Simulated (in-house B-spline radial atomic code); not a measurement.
# Two electrons outside the [Kr] 4d10 core: the francium ion Fr³⁹⁺

Computed with an all-electron radial atomic-structure program (B-spline basis): configuration interaction (CI) of the two valence electrons in the field of the frozen Dirac-Fock core, alone and with many-body perturbation theory for the core (screened one- and two-electron correlation potentials), Breit and QED terms; no-pair Dirac Hamiltonian, finite nucleus. Labels give the configuration (outer n counted up each series) and the leading LS term, or the jj pair where no LS term holds 70 %.

Command:
```bash
python run_mb.py task.json out
```
Settings (nuclear radius in fm, box in bohr, cutoff in hartree):
```
basis_form          3
Z                   87
core_configuration  [Kr] 4d10
rms_radius          5.6951
mass_number         223
speed_of_light      137.036
box_radius          2.195
lmax                6
intervals           55
virtual_cutoff      15138.0
```

Cost of the run: 97 s on 1 thread of Arm Neoverse V2, with other jobs on the host.

Excitation energies (eV):

| level | purity of the LS term | CI alone | CI + MBPT + Breit + QED |
| --- | --- | --- | --- |
| 4f2 3H4 | 0.823 | 0 | 0 |
| 4f2 3F2 | 0.75 | 3.8479 | 3.6869 |
| 4f2 3H5 | 1.0 | ? | ? |
| 4f2 (5/2,7/2)4 | 0.446 (1G) | 12.306 | 12.123 |
| 4f2 3F3 | 1.0 | 12.525 | 12.291 |
| 4f2 3P0 | 0.814 | ? | ? |
| 4f2 (5/2,7/2)6 | 0.63 (3H) | 16.763 | 16.192 |
| 4f2 (5/2,7/2)2 | 0.456 (3P) | 18.236 | 17.633 |
| 4f2 3P1 | 1.0 | 21.062 | 20.43 |
| 4f2 (7/2,7/2)4 | 0.579 (3F) | 23.419 | 23.085 |
| 4f2 (7/2,7/2)6 | 0.628 (1I) | 24.678 | 23.967 |
| 4f2 (7/2,7/2)2 | 0.519 (3P) | 29.913 | 29.123 |
| 4f2 1S0 | 0.812 | 41.388 | 40.835 |

Task: Where does 4f2 3H5 lie?

Result: 10.224 eV in CI alone and 10.03 eV with all corrections.

Task: Where does 4f2 3P0 lie?

Result: 14.368 eV in CI alone and 13.875 eV with all corrections.

Task: What is the first ionisation energy?

Result: 1722.6 eV to the 4f5/2 state of the next ion (1715.2 eV from CI alone). NIST lists 1740 ± 90 eV (tabulated theory).
